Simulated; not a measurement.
Species: W4+. Configuration: [Kr] 4d10 4f14 5s1 5p6 5d2 5f1 (not the ground configuration). Method: scalar-relativistic Kohn-Sham, exchange-only r2SCAN, spin-polarised, spherical densities, finite nucleus; open shells are filled with parallel spins first (spin-orbit coupling, left out, can overturn this in heavy ions); meta-GGA in the generalised Kohn-Sham scheme; Fermi nuclear charge, rms radius 5.3658 fm; computed with a radial shooting solver on a logarithmic mesh with Libxc functionals.

Unscreened Slater integrals over Kohn-Sham orbitals (eV). They are taken over the spin-up orbitals.

\begin{tabular}{lr}
integral & value \\ \hline
F0(5f,5f) & 7.6816 \\
F2(5f,5f) & 4.0685 \\
F4(5f,5f) & 2.6817 \\
F6(5f,5f) & 1.9718 \\
F0(5f,5d) & 9.4699 \\
F2(5f,5d) & 3.4224 \\
F4(5f,5d) & 1.8977 \\
G1(5f,5d) & 3.0295 \\
G3(5f,5d) & 1.8463 \\
G5(5f,5d) & 1.3036 \\
F0(5f,4f) & 10.130 \\
F2(5f,4f) & 1.1133 \\
F4(5f,4f) & 0.41263 \\
F6(5f,4f) & 0.25024 \\
G0(5f,4f) & 0.36645 \\
G2(5f,4f) & 0.37109 \\
G4(5f,4f) & 0.26835 \\
G6(5f,4f) & 0.20263 \\
F0(5f,5p) & 9.7368 \\
F2(5f,5p) & 2.5388 \\
G2(5f,5p) & 1.0521 \\
G4(5f,5p) & 0.71830 \\
F0(5d,5d) & 15.574 \\
F2(5d,5d) & 8.2809 \\
F4(5d,5d) & 5.5499 \\
F0(5d,4f) & 19.750 \\
F2(5d,4f) & 5.0302 \\
F4(5d,4f) & 2.4423 \\
G1(5d,4f) & 1.9604 \\
G3(5d,4f) & 1.7495 \\
G5(5d,4f) & 1.3748 \\
F0(5d,5p) & 17.422 \\
F2(5d,5p) & 8.8360 \\
G1(5d,5p) & 10.650 \\
G3(5d,5p) & 6.6467 \\
F0(4f,4f) & 41.645 \\
F2(4f,4f) & 20.173 \\
F4(4f,4f) & 12.735 \\
F6(4f,4f) & 9.1847 \\
F0(4f,5p) & 24.752 \\
F2(4f,5p) & 8.0531 \\
G2(4f,5p) & 3.5432 \\
G4(4f,5p) & 2.8748 \\
F0(5p,5p) & 20.361 \\
F2(5p,5p) & 11.068 \\
\end{tabular}

Derived for the open shells (J is the average intra-shell exchange parameter used in DFT+U). 5d: Racah B = F2/49 - 5 F4/441 = 0.1061 eV, C = 35 F4/441 = 0.4405 eV, C/B = 4.15, F4/F2 = 0.670, J = (F2 + F4)/14 = 0.9879 eV. 5f: F4/F2 = 0.659, F6/F2 = 0.485, J = (286 F2 + 195 F4 + 250 F6)/6435 = 0.3387 eV.

The calculation behind this needed 0.24 s of wall time on one thread (processor not recorded).
